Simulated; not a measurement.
Species: Mg. Configuration: [Ne] 3s2.

Method: Dirac Kohn-Sham, PBE, spin-unpolarised, spherical densities, point nucleus; computed with a radial shooting solver on a logarithmic mesh with Libxc functionals.

Energy parts (hartree):
| part | energy |
|---|---|
| total | -200.27996 |
| kinetic | 200.57105 |
| electron-nucleus | -480.45315 |
| Hartree | 95.94085 |
| exchange-correlation | -16.33871 |

Orbitals (lengths in bohr, moments of r in powers of bohr; <r^-3> diverges for s and p1/2):
orbital	occ.	eigenvalue (hartree)	<r^-3>	<r>	small-component weight
1s1/2	2	-46.28872	-	0.1306	1.79e-03
2s1/2	2	-2.93407	-	0.6971	2.31e-04
2p1/2	2	-1.71989	-	0.6879	2.08e-04
2p3/2	4	-1.70929	25.42	0.6902	2.07e-04
3s1/2	2	-0.17292	-	3.150	1.74e-05
3p1/2	0	-0.04904	-	4.587	8.90e-06
3p3/2	0	-0.04879	0.6001	4.597	8.87e-06

The highest occupied level is 3s1/2 at -4.705 eV. For comparison, the ionisation energy in NIST's Atomic Spectra Database is 7.646 eV (measured). In exact Kohn-Sham theory the highest level is minus the ionisation energy, but local and semilocal functionals leave it too shallow, through self-interaction and a potential that decays too fast; potentials with the right tail come closer.

The run behind this took 0.07 s on one thread (processor not recorded).
